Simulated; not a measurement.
Program: an electronic-structure code. Geometries: PBE0-D4/def2-TZVP. ΔE: electronic, gas phase. CBS: MP2 limit from def2 TZ/QZ plus the TZ coupled-cluster correction, frozen cores. Functionals use def2-TZVPP. B3LYP here is the variant with VWN-RPA as its local correlation; programs differ in this. For Ge outer-core shells are correlated without core-valence functions, which leaves a few kJ/mol of doubt a bond. Scalar relativity is left out up to krypton. One conformer a species, not always the lowest.

`CC(C)[O][GeH]` + `OB(O)Cl` → `CC(C)OB(O)Cl` + `[OH][GeH]`  (substitution at a C–O bond)

```json
{"level": "PBE-D4", "ΔE (kJ/mol)": "3.6", "difference from CCSD(T)/CBS": "1.4"}
{"level": "PBE0-D4", "ΔE (kJ/mol)": "2.3", "difference from CCSD(T)/CBS": "0.1"}
{"level": "B3LYP-D4", "ΔE (kJ/mol)": "2.3", "difference from CCSD(T)/CBS": "0.1"}
{"level": "ωB97X-V", "ΔE (kJ/mol)": "-1.1", "difference from CCSD(T)/CBS": "-3.3"}
{"level": "PBE", "ΔE (kJ/mol)": "4.2", "difference from CCSD(T)/CBS": "2.0"}
{"level": "PBE0", "ΔE (kJ/mol)": "2.9", "difference from CCSD(T)/CBS": "0.7"}
{"level": "B3LYP", "ΔE (kJ/mol)": "2.7", "difference from CCSD(T)/CBS": "0.5"}
{"level": "HF/def2-TZVPP", "ΔE (kJ/mol)": "0.9", "difference from CCSD(T)/CBS": "-1.3"}
{"level": "MP2/def2-TZVPP", "ΔE (kJ/mol)": "2.4", "difference from CCSD(T)/CBS": "0.2"}
{"level": "CCSD(T)/def2-TZVPP", "ΔE (kJ/mol)": "1.8", "difference from CCSD(T)/CBS": "-0.4"}
{"level": "HF/def2-QZVPP", "ΔE (kJ/mol)": "0.7", "difference from CCSD(T)/CBS": "-1.5"}
{"level": "MP2/def2-QZVPP", "ΔE (kJ/mol)": "2.5", "difference from CCSD(T)/CBS": "0.3"}
{"level": "SCS-MP2/def2-QZVPP", "ΔE (kJ/mol)": "1.9", "difference from CCSD(T)/CBS": "-0.3"}
{"level": "HF/CBS(def2)", "ΔE (kJ/mol)": "0.6", "difference from CCSD(T)/CBS": "-1.6"}
{"level": "MP2/CBS(def2)", "ΔE (kJ/mol)": "2.8", "difference from CCSD(T)/CBS": "0.6"}
{"level": "CCSD/CBS(def2)", "ΔE (kJ/mol)": "1.7", "difference from CCSD(T)/CBS": "-0.5"}
{"level": "CCSD(T)/CBS", "ΔE (kJ/mol)": "2.2", "difference from CCSD(T)/CBS": "0"}
```

Largest T1 diagnostic among the species: 0.016.

CCSD(T)/CBS has its own doubt, a few kJ/mol and more with outer-core shells, so smaller differences from it don't rank the levels.

Wall times of runs on species here (4 to 15 atoms): CCSD(T)/def2-QZVPP single point, 2 s on one NVIDIA H100 GPU, with 2 threads; B3LYP-D4/def2-TZVPP single point (4 runs), 1.2 to 11 s each on 2 to 4 threads, plus one NVIDIA H100 GPU for one of the runs; PBE0-D4/def2-TZVP relaxation (4 runs), 7.5 to 71 s each on 2 to 4 threads, plus one NVIDIA H100 GPU for one of the runs; PBE0-D4/def2-TZVP vibrational analysis (3 runs), 14 s to 5.9 min each on 2 to 4 threads. They ran on AMD EPYC 7R13 or AMD EPYC 7R43 (where recorded). Some hosts and some GPUs were shared with other jobs. The program was a development build.
